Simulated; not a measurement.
A set of 12 reactions (substitution), with CCSD(T)/CBS values in kJ/mol:

| reaction | ΔE |
| --- | --- |
| `CCCCCCCBr` + H₂S → `CCCCCCCS` + HBr | 6.3 |
| `CC(O)C(N)=S` + NH₃ → `NC(N)=S` + `CCO` | 10.9 |
| `COC(F)OC` + `C=N` → `C=NC(F)OC` + CH₃OH | 6.3 |
| `CC(=O)N(C)C` + NH₃ → `CC(N)=O` + `CNC` | 21.3 |
| `CCC(=O)CC` + `N=C[SeH]` → `CC[Se]C=N` + `CCC=O` | 23.4 |
| `O=C[SeH]` + CH₃SH → `CSC=O` + H₂Se | -27.2 |
| `C[O][In]([OH])[O][SiH3]` + `[NH]=[V]([NH2])([OH])[OH]` → `C[N]=[V]([NH2])([OH])[OH]` + `[OH][In]([OH])[O][SiH3]` | -64.1 |
| `C=C(O)SS` + CH₃NH₂ → `C=C(O)NC` + `SS` | -9.9 |
| `C[SiH2][SnH2][CH3]` + `C[NH][AlH][F]` → `C[N](C)[AlH][F]` + `C[SiH2][SnH3]` | 56.4 |
| `F[SiH](F)C[O][AlH2]` + H–F → `FC[SiH](F)F` + `[OH][AlH2]` | 5.8 |
| `CC(=N)N` + `OBS` → `CC(=N)SBO` + NH₃ | 14.3 |
| `COC(F)OC` + H₂Se → `COC(F)[SeH]` + CH₃OH | 31.0 |

Isolated molecules relaxed with PBE0-D4/def2-TZVP; ΔE leaves out vibrations. CCSD(T)/CBS adds triple-zeta CCSD(T) − MP2 to the extrapolated MP2 energy (def2 sets, frozen cores). This one scheme is used for every species. Functionals use def2-TZVPP. B3LYP here is the variant with VWN-RPA as its local correlation; programs differ in this. Elements past krypton have def2 core potentials. For Br, In, Se, Sn, V outer-core shells are correlated without core-valence functions, which leaves a few kJ/mol of doubt a bond. Scalar relativity is left out up to krypton. Each species was taken in one conformer, which may not be the lowest.

Q: Give the mean, mean absolute and largest difference (level minus CCSD(T)/CBS, kJ/mol) for: PBE-D4, r2SCAN-D4, ωB97M-V, B2PLYP, PBE, r2SCAN, B3LYP, HF/def2-TZVPP, MP2/def2-TZVPP, CCSD/def2-TZVPP, CCSD(T)/def2-TZVPP, MP2/def2-QZVPP, HF/CBS(def2), MP2/CBS(def2). (Best estimate.)

A: the program gave:
| level | mean | mean absolute | largest |
| --- | --- | --- | --- |
| PBE-D4 | -2.3 | 4.0 | -10.6 |
| r2SCAN-D4 | -1.2 | 4.7 | -11.1 |
| ωB97M-V | -0.5 | 5.8 | 8.8 |
| B2PLYP | -2.3 | 4.6 | -11.9 |
| PBE | -3.4 | 5.5 | -16.8 |
| r2SCAN | -1.6 | 5.1 | -13.1 |
| B3LYP | -3.1 | 7.3 | -21.2 |
| HF/def2-TZVPP | -2.1 | 15.5 | -30.5 |
| MP2/def2-TZVPP | -1.1 | 3.0 | -19.1 |
| CCSD/def2-TZVPP | 0.2 | 4.7 | 8.7 |
| CCSD(T)/def2-TZVPP | 0.7 | 2.3 | -5.9 |
| MP2/def2-QZVPP | -1.5 | 4.1 | -20.4 |
| HF/CBS(def2) | -2.2 | 15.4 | -31.0 |
| MP2/CBS(def2) | -1.8 | 5.0 | -21.5 |

The largest T1 diagnostic in the set is 0.030, for `[NH]=[V]([NH2])([OH])[OH]` (customary mark 0.02).

CCSD(T)/CBS is a level of theory with its own doubt, and the functionals carry their triple-zeta basis error, so these figures describe this set and don't rank the functionals.

Wall-clock times of runs on species here (2 to 24 atoms): PBE-D4/def2-TZVPP single point (43 runs), 0.2 to 9.5 s each on 2 to 4 threads, plus one NVIDIA H100 GPU for 8 of the runs; B97M-V/def2-TZVPP single point (33 runs), 0.45 to 25 s each on 2 to 4 threads, plus one NVIDIA H100 GPU for 4 of the runs; MP2/def2-QZVPP single point (33 runs), 3.7 to 36 s each on 2 to 4 threads, plus one NVIDIA H100 GPU for 9 of the runs; PBE0-D4/def2-TZVP vibrational analysis (30 runs), 1.2 s to 5.4 min each on 2 to 4 threads, plus one NVIDIA H100 GPU for 2 of the runs. They ran on various AMD EPYC, Arm Neoverse and Intel Xeon processors (where recorded). Some hosts and some GPUs were shared, so the times are rough. The program was a development build.
